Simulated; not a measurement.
An input meant for cis-Zr(PH3)2Cl4 (ZrP2H6Cl4) (charge 0, singlet; with a point charge).

```yaml
crystal:
  periodic: [false, false, false]
  atoms:
    - {symbol: Cl, position_ang: [-0.633572, 0.154908, -3.340236]}
    - {symbol: Cl, position_ang: [-3.335536, -0.161430, -0.655491]}
    - {symbol: Cl, position_ang: [-0.624368, 2.300599, -0.357949]}
    - {symbol: Cl, position_ang: [-0.349015, -2.301316, -0.622347]}
    - {symbol: P, position_ang: [-0.912548, -0.156661, 1.840463]}
    - {symbol: P, position_ang: [1.846430, 0.157168, -0.900317]}
    - {symbol: Zr, position_ang: [-0.997527, -0.001391, -1.004291]}
    - {symbol: H, position_ang: [-1.567425, 0.845870, 2.621456]}
    - {symbol: H, position_ang: [0.355166, -0.110718, 2.505686]}
    - {symbol: H, position_ang: [-1.425503, -1.316998, 2.499865]}
    - {symbol: H, position_ang: [2.503131, 0.115882, 0.372024]}
    - {symbol: H, position_ang: [2.505828, 1.318462, -1.411177]}
    - {symbol: H, position_ang: [2.634939, -0.844363, -1.547698]}
basis:
  gaussian: {orbitals: STO-3G, point_charges: [{charge: 1.00, position_ang: [7.481, -0.731, 0.619]}]}
total_charge: -2
magnetization: {spin_polarized: true, initial_magnetization: 0}
hamiltonian: {xc: {name: B3LYP5}}
scf: {lower_state_search: off}
```

```sh
$ dft run in.yaml --threads 4 --pin off --events-out ev --progress --plain --max-ram 4787MiB
```

Shortened log:

```
Functional definition: B3LYP5
1010 factors; integrals over basis functions are off by at most 3.4e-5 eV
mean field evaluation 1: about -163367.2074 eV, gradient 2.2e1 eV
mean field evaluation 2: about -163361.1924 eV, gradient 2.9e1 eV
mean field evaluation 4: about -163371.3877 eV, gradient 2.1e0 eV
mean field evaluation 8: about -163371.4654 eV, gradient 3.6e-2 eV
mean field evaluation 16: about -163371.4654 eV, gradient 4.0e-5 eV
mean field -163371.46540534 eV, -6003.7906164898 hartree, gradient 1.9e-6 eV, S^2 0.000000; 0 other end points of the search recorded, 0 dependent functions left out
reference -163371.46565740 eV, -6003.7906257527 hartree; 73, 73 occupied and 14, 14 virtual orbitals, 1010 factors
Total energy: -163371.46565740 eV, -6003.7906257527 hartree
Checks for a lower state left out: stability, starts, cluster_reference, orbital_swaps, neighbouring_geometries, increment
```

(1) Something in this input is off. What?

## Answers

(1) The charge is far from what the species holds (-2 typed, 0 meant). The run converged. The result belongs to that input, not to the species as meant. The highest occupied level of an anion often lies above zero with these methods, and sets without diffuse functions describe the outer electron poorly.

Time and hardware: the calculation behind this (13 atoms in its input) took 2.1 s of wall time on 4 threads of Arm Neoverse V2. The host was shared with other jobs. The program was a development build.
